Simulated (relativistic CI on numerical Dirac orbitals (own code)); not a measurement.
# Line list: Electric-dipole lines, U7+

Computed by Dirac-Coulomb-Breit CI, KLI orbitals optimised for each configuration, model QED (radiative potential, 1s self-energy scaled to tabulated hydrogen-like ionisation energies), unscaled Slater integrals (own radial code, finite nucleus).

Configurations in the expansion (outside the closed core [Xe] 4f14 5d10): 6s2 6p5, 6s2 6p4 5f, 6s 6p6, 6s2 6p4 6d, 6s2 6p3 5f 6d, 6s2 6p4 6f, 6s 6p5 6d, 6s2 6p4 7s, 6s2 6p3 5f 7s, 6s 6p5 5f, 6s 6p4 5f2, 6s2 6p4 6g, 6s2 6p4 7p. Double excitations out of closed p, d and f shells are left out; levels of such configurations are missing from the list, as are those of other unlisted configurations, and high levels can miss mixing partners.

```
λ vac (nm)                    Lower                        Upper   A (s⁻¹)  E lower (eV)  E upper (eV)
    27.434      6s2 6p5 2P°_3/2 [1]   6s2 6p3 5f 6d 4P_1/2 [144]  3.24e+10        0.0000       45.1935
    27.814      6s2 6p5 2P°_3/2 [1]      6s2 6p4 6d 2D_3/2 [139]  1.96e+10        0.0000       44.5763
    27.909      6s2 6p5 2P°_3/2 [1]   6s2 6p3 5f 6d 2P_1/2 [138]  7.60e+10        0.0000       44.4237
    28.083      6s2 6p5 2P°_3/2 [1]   6s2 6p3 5f 6d 2D_5/2 [137]  1.75e+10        0.0000       44.1488
    28.788      6s2 6p5 2P°_3/2 [1]      6s2 6p4 6d 2P_1/2 [126]  9.59e+10        0.0000       43.0686
    28.859      6s2 6p5 2P°_3/2 [1]       6s 6p5 5f 4D_5/2 [125]  1.16e+10        0.0000       42.9621
    28.902      6s2 6p5 2P°_3/2 [1]      6s2 6p4 6d 2D_5/2 [123]  5.53e+10        0.0000       42.8982
    29.002      6s2 6p5 2P°_3/2 [1]      6s2 6p4 6d 2D_5/2 [122]  3.67e+10        0.0000       42.7501
    29.253      6s2 6p5 2P°_3/2 [1]      6s2 6p4 6d 2P_3/2 [117]  4.91e+10        0.0000       42.3839
    29.331      6s2 6p5 2P°_3/2 [1]      6s2 6p4 6d 2P_3/2 [116]  5.05e+10        0.0000       42.2702
    29.525      6s2 6p5 2P°_3/2 [1]       6s 6p5 5f 4D_3/2 [114]  1.28e+10        0.0000       41.9928
    29.566      6s2 6p5 2P°_3/2 [1]   6s2 6p3 5f 6d 2D_5/2 [113]  1.62e+10        0.0000       41.9342
    32.793      6s2 6p5 2P°_3/2 [1]    6s2 6p3 5f 6d 4F_3/2 [62]  1.11e+10        0.0000       37.8084
    33.825  6s2 6p4 5f 4G°_11/2 [8]  6s2 6p3 5f 7s 4G_11/2 [188]  8.25e+09       12.0983       48.7526
    34.018   6s2 6p4 5f 4F°_9/2 [6]   6s2 6p3 5f 7s 6F_9/2 [168]  6.12e+09       11.2958       47.7423
    34.058      6s2 6p5 2P°_1/2 [2]      6s2 6p4 6d 2P_1/2 [154]  2.95e+10       10.2802       46.6838
    36.776     6s2 6p5 2P°_1/2 [10]      6s2 6p4 6d 2P_1/2 [154]  3.81e+10       12.9704       46.6838
    38.226   6s2 6p4 5f 4F°_9/2 [6]   6s2 6p3 5f 6d 4D_7/2 [134]  7.37e+09       11.2958       43.7302
    38.421   6s2 6p4 5f 4F°_7/2 [4]       6s 6p5 5f 4D_5/2 [125]  1.32e+10       10.6923       42.9621
    38.473   6s2 6p4 5f 4F°_7/2 [4]       6s 6p5 5f 4G_9/2 [124]  6.70e+09       10.6923       42.9184
    38.589   6s2 6p4 5f 2D°_3/2 [9]       6s 6p5 5f 2D_3/2 [143]  1.48e+10       12.9497       45.0791
    38.594      6s2 6p5 2P°_3/2 [1]       6s2 6p4 6d 2D_5/2 [41]  3.17e+10        0.0000       32.1250
    38.801   6s2 6p4 5f 4F°_7/2 [4]       6s 6p5 5f 4G_7/2 [119]  9.43e+09       10.6923       42.6466
    38.995  6s2 6p4 5f 2F°_5/2 [11]   6s2 6p3 5f 6d 2G_7/2 [140]  1.03e+10       12.9814       44.7761
    39.075   6s2 6p4 5f 2G°_9/2 [7]   6s2 6p3 5f 6d 2G_9/2 [132]  1.16e+10       11.8433       43.5730
    39.207   6s2 6p4 5f 4F°_9/2 [6]       6s 6p5 5f 4G_9/2 [124]  4.61e+09       11.2958       42.9184
    39.303   6s2 6p4 5f 4F°_5/2 [3]   6s2 6p3 5f 6d 2D_5/2 [113]  9.08e+09       10.3887       41.9342
    39.336   6s2 6p4 5f 4F°_5/2 [3]      6s2 6p4 6d 2F_7/2 [111]  1.34e+10       10.3887       41.9084
    39.438  6s2 6p4 5f 4G°_11/2 [8]  6s2 6p3 5f 6d 2I_13/2 [131]  2.87e+10       12.0983       43.5362
    39.442   6s2 6p4 5f 4F°_9/2 [6]  6s2 6p3 5f 6d 4G_11/2 [121]  2.12e+10       11.2958       42.7302
    39.450   6s2 6p4 5f 2G°_9/2 [7]      6s 6p5 5f 4G_11/2 [129]  9.00e+09       11.8433       43.2717
    39.535   6s2 6p4 5f 4F°_9/2 [6]  6s2 6p3 5f 6d 2I_11/2 [120]  5.90e+09       11.2958       42.6563
    39.571  6s2 6p4 5f 2F°_7/2 [12]       6s 6p5 5f 2G_9/2 [141]  1.27e+10       13.5250       44.8569
    39.674      6s2 6p5 2P°_3/2 [1]       6s2 6p4 6d 2D_3/2 [40]  2.14e+10        0.0000       31.2511
    39.688   6s2 6p4 5f 4F°_7/2 [4]   6s2 6p3 5f 6d 4F_9/2 [112]  1.33e+10       10.6923       41.9322
    39.772  6s2 6p4 5f 4G°_11/2 [8]      6s 6p5 5f 4G_11/2 [129]  8.42e+09       12.0983       43.2717
    39.946  6s2 6p4 5f 2F°_7/2 [14]   6s2 6p3 5f 6d 4H_9/2 [151]  7.59e+09       15.1648       46.2030
    40.082  6s2 6p4 5f 2F°_5/2 [13]   6s2 6p3 5f 6d 4H_7/2 [147]  8.33e+09       14.7024       45.6351
    40.238   6s2 6p4 5f 2G°_9/2 [7]  6s2 6p3 5f 6d 2I_11/2 [120]  1.64e+10       11.8433       42.6563
    40.424  6s2 6p4 5f 2F°_5/2 [13]   6s2 6p3 5f 6d 2F_5/2 [146]  1.47e+10       14.7024       45.3730
    40.469   6s2 6p4 5f 4F°_9/2 [6]   6s2 6p3 5f 6d 4F_9/2 [112]  9.62e+09       11.2958       41.9322
    40.476  6s2 6p4 5f 4G°_11/2 [8]  6s2 6p3 5f 6d 4G_11/2 [121]  4.26e+09       12.0983       42.7302
    40.573  6s2 6p4 5f 4G°_11/2 [8]  6s2 6p3 5f 6d 2I_11/2 [120]  4.58e+09       12.0983       42.6563
    40.692  6s2 6p4 5f 2F°_7/2 [12]   6s2 6p3 5f 6d 2F_7/2 [136]  1.11e+10       13.5250       43.9941
    41.262  6s2 6p4 5f 2F°_7/2 [12]   6s2 6p3 5f 6d 2G_9/2 [132]  7.15e+09       13.5250       43.5730
```

Terms are leading LS components. Brackets give the number of a level in order of energy, since labels repeat. The list gives strong lines, with weight on those to low levels, without lines whose two gauges differ by over a factor of 2.5, among the lowest 200 of 970 levels, so that lines to higher ones, which can be the strongest, are missing. Levels whose partners in the same complex of configurations lie outside the list can be far off, and so can their lines. Rates are taken at the computed energies, electric ones in the length gauge.

At this charge configurations can still be misplaced by up to about 7 % of their energy. Levels and lines within the n = 5 or 6 shells can be off by up to 10 % or somewhat more, and those that change n by about 2 %, since core polarisation is missing. Levels that differ in their count of f electrons can be misplaced by several ten thousand cm⁻¹, since the correlation energy of f electrons is missing or only estimated; rates across such gaps can be off by orders of magnitude.

LS names give the leading component of a level, which can be under half, so a name can repeat, a term be missing and a line seem to break the LS rules.

The run behind this took 2.2 s (wall time) on one thread of AMD EPYC 7R43 (Zen 3). The host was shared, so the time is rough.
